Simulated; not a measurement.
The numbers below are computed, except where a source is named.
Es LXV, configuration [Ar] 3d10 4s2 4p5.

Level of theory: Dirac Kohn-Sham, exchange-only PBE, spin-unpolarised, spherical densities, finite nucleus; open shells fill j = l - 1/2 first; Fermi nuclear charge, rms radius 5.85 fm (estimated from 0.836 A^(1/3) + 0.57 fm) (a radial shooting solver on a logarithmic mesh with Libxc functionals).

Energy parts (hartree):
total: -30454.1481
kinetic: 39844.0848
electron-nucleus: -74915.1643
Hartree: 5003.3311
exchange: -386.3997

Orbitals (lengths in bohr, moments of r in powers of bohr; <r^-3> diverges for s and p1/2):
\begin{tabular}{lrrrrr}
orbital & occ. & eigenvalue (hartree) & <1/r> & <r^-3> & small-component weight \\ \hline
1s1/2 & 2 & -5239.141 & 140.5 & - & 1.51e-01 \\
2s1/2 & 2 & -1123.835 & 36.23 & - & 3.63e-02 \\
2p1/2 & 2 & -1093.156 & 36.27 & - & 3.66e-02 \\
2p3/2 & 4 & -888.7369 & 24.86 & 46440 & 2.99e-02 \\
3s1/2 & 2 & -391.4813 & 13.28 & - & 1.30e-02 \\
3p1/2 & 2 & -377.6837 & 13.20 & - & 1.29e-02 \\
3p3/2 & 4 & -327.9299 & 10.17 & 12430 & 1.11e-02 \\
3d3/2 & 4 & -306.9697 & 10.04 & 2232 & 1.09e-02 \\
3d5/2 & 6 & -297.1831 & 9.483 & 1643 & 1.04e-02 \\
4s1/2 & 2 & -188.8460 & 6.329 & - & 5.90e-03 \\
4p1/2 & 2 & -182.6451 & 6.254 & - & 5.82e-03 \\
4p3/2 & 3 & -165.4993 & 5.192 & 4489 & 5.20e-03 \\
4d3/2 & 0 & -156.3129 & 5.073 & 814.0 & 5.02e-03 \\
4d5/2 & 0 & -152.8806 & 4.872 & 588.7 & 4.88e-03 \\
5s1/2 & 0 & -110.8192 & 3.659 & - & 3.32e-03 \\
\end{tabular}

The highest occupied level is 4p3/2 at -4503.5 eV. The density falls to 0.001 e/bohr^3 at r = 0.72 bohr. For comparison, the ionisation energy in NIST's Atomic Spectra Database is 4537 eV (theoretical). In exact Kohn-Sham theory the highest level is minus the ionisation energy, but local and semilocal functionals leave it too shallow, through self-interaction and a potential that decays too fast; potentials with the right tail come closer.

Beside tabulated values, note that spin-unpolarised runs miss the spin-polarisation part of the exchange energy of open shells.

Timing: the run behind this took 0.09 s on one thread (processor not recorded).
